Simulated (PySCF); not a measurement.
Ionisation energy of Pu⁵⁶⁺ by level of theory

Pu⁵⁶⁺ [Kr] 4d2 (3F) → Pu⁵⁷⁺ [Kr] 4d1 (2D), as a difference of total energies. Calculation: PySCF 2.14, in an uncontracted even-tempered set (18 s from 8.3 bohr⁻², ratio 2.5; 14 p from 11 bohr⁻², ratio 2.5; 8 d from 11 bohr⁻², ratio 2.5; 4 f from 44 bohr⁻², ratio 2.7; 3 g from 66 bohr⁻², ratio 2.7); the spin-free X2C one-electron Hamiltonian (Gaussian nucleus). Correlated levels: outer shells: [Ar] 3d10 frozen; virtual orbitals above 40 to 60 times the deepest correlated orbital energy dropped. The calculations carry no spin-orbit coupling.

```json
{"method": "UHF", "ionisation energy (eV)": "3413.8"}
{"method": "BLYP", "ionisation energy (eV)": "3415.7"}
{"method": "B2PLYP", "ionisation energy (eV)": "3415.0"}
{"method": "MP2 (outer shells)", "ionisation energy (eV)": "3413.5"}
{"method": "SCS-MP2 (outer shells)", "ionisation energy (eV)": "3413.5"}
```

Spin-orbit coupling is strong in these open shells (close to jj coupling). The scalar numbers leave it out and a first-order estimate fails, so it can dominate the gap to the real levels.

Breit and QED terms and the two-electron picture change are absent.

For comparison: 3449 ± 5 eV (theoretical estimate listed by NIST; NIST Atomic Spectra Database, ionization energies).
